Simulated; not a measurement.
Calculated with an electronic-structure code (gas phase, PBE0-D4/def2-TZVP geometries, no zero-point term in ΔE). CCSD(T)/CBS adds triple-zeta CCSD(T) − MP2 to the extrapolated MP2 energy (def2 sets, frozen cores). Functionals use def2-TZVPP. One conformer a species, not always the lowest.

Consider the isomerisation: `C[SiH](O)O[SiH3]` → `CO[SiH2]O[SiH3]`.

`C[SiH](O)O[SiH3]`:

```xyz
13

C    -0.454    0.701   -1.986
Si   -0.047    0.814   -0.182
O     1.455    1.426    0.082
O    -0.187   -0.695    0.439
Si   -0.112   -1.555    1.828
H     0.227    0.017   -2.501
H    -0.382    1.681   -2.464
H    -1.471    0.325   -2.127
H    -0.946    1.731    0.556
H     2.193    1.038   -0.389
H     1.294   -1.945    2.112
H    -0.934   -2.780    1.664
H    -0.635   -0.758    2.969
```

`CO[SiH2]O[SiH3]`:

Cartesian coordinates in Å:
```
C -0.039 1.734 -1.327
O -0.702 0.489 -1.318
Si -1.321 -0.202 0.025
O -0.158 -0.644 1.082
Si 1.200 -1.538 1.269
H -0.001 2.095 -2.356
H -0.564 2.477 -0.716
H 0.986 1.636 -0.954
H -2.057 -1.394 -0.450
H -2.185 0.765 0.746
H 1.430 -1.738 2.720
H 1.051 -2.857 0.601
H 2.361 -0.823 0.679
```

CCSD(T)/CBS gives +107.6 kJ/mol.

(1) Another level gave +103.6 kJ/mol. Which?
A. revPBE/def2-TZVPP
B. RPA@PBE/def2-TZVPP
C. r2SCAN0/def2-TZVPP
D. BHLYP-D4/def2-TZVPP

Largest T1 diagnostic among the species: 0.011.

Results:

(1) A. revPBE 103.6, r2SCAN0 109.8, RPA@PBE/def2-TZVPP 94.4, BHLYP-D4 99.5 kJ/mol.

At CCSD(T), def2-SVP lies −21.6 kJ/mol from the extrapolated value and def2-TZVPP −3.1 kJ/mol. Leaving LDA and LC-ωPBE aside and taking each functional with its dispersion term where it has one, the values, not all of them listed here, spread over 12.5 kJ/mol, from BLYP-D4 to r2SCAN0-D4. LDA lies +3.1 kJ/mol from PBE without D4. In def2-TZVPP, CCSD(T) changes the Hartree–Fock value by +13.5 kJ/mol (the triples alone add +1.0 kJ/mol) and MP2 changes it by +19.5 kJ/mol.

CCSD(T)/CBS has its own doubt, a few kJ/mol and more with outer-core shells, so smaller differences from it don't rank the levels.

Wall-clock times of runs on species here (13 atoms): BLYP-D4/def2-TZVPP single point (2 runs), 2.4 to 2.6 s each; PBE0-D4/def2-TZVPP single point (2 runs), 4 to 4.1 s each; BHLYP-D4/def2-TZVPP single point (2 runs), 4.4 s each; CCSD(T)/def2-SVP single point (2 runs), 8 to 8.5 s each; PBE0-D4/def2-TZVP relaxation (2 runs), 49 s to 2.4 min each; CCSD(T)/def2-TZVPP single point (2 runs), 4.8 to 5 min each. They ran on 4 threads of Arm Neoverse V1. The hosts were shared, so the times are rough. The program was a development build.
